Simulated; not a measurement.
Gas-phase electronic energies from the program, PBE0-D4/def2-TZVP geometries. CCSD(T)/CBS adds triple-zeta CCSD(T) − MP2 to the extrapolated MP2 energy (def2 sets, frozen cores). This one scheme is used for every species. DFT in def2-TZVPP. One conformer a species, not always the lowest.

`CC(=N)BO` + NH₃ → `NBO` + `CC=N`  (ligand exchange at a B–C bond)

```json
{"level": "PBE0-D4", "ΔE (eV)": "-1.17"}
{"level": "HF/def2-TZVPP", "ΔE (eV)": "-1.27"}
{"level": "SCS-MP2/def2-QZVPP", "ΔE (eV)": "-1.14"}
{"level": "MP2/CBS(def2)", "ΔE (eV)": "-1.13"}
```

Question: What does CCSD(T)/CBS give? (Best estimate.)

Answer: the program gave: -1.11 eV. The listed levels differ from it by -0.06, -0.16, -0.03, -0.02 eV.

Largest T1 diagnostic among the species: 0.013.

In def2-TZVPP, CCSD(T) changes the Hartree–Fock value by +0.15 eV (the triples alone add +0.03 eV) and MP2 changes it by +0.13 eV. The D4 term adds +0.05 eV with B3LYP and +0.03 eV with PBE0; it sums over pairs of atoms, weighted by their polarisabilities, and B3LYP, whose exchange is more repulsive, gets the larger term.

B3LYP here is the variant with VWN-RPA as its local correlation; programs differ in this.

CCSD(T)/CBS has its own doubt, a few kJ/mol and more with outer-core shells, so smaller differences from it don't rank the levels.

Wall-clock times of runs on species here (4 to 11 atoms): PBE0-D4/def2-TZVPP single point (4 runs), 0.46 to 2.1 s each on 2 to 4 threads; PBE0-D4/def2-TZVP vibrational analysis (3 runs), 7.5 to 62 s each on 2 threads. They ran on AMD EPYC 7R13 or Arm Neoverse V1 (where recorded). Some hosts were shared, so the times are rough. The program was a development build.
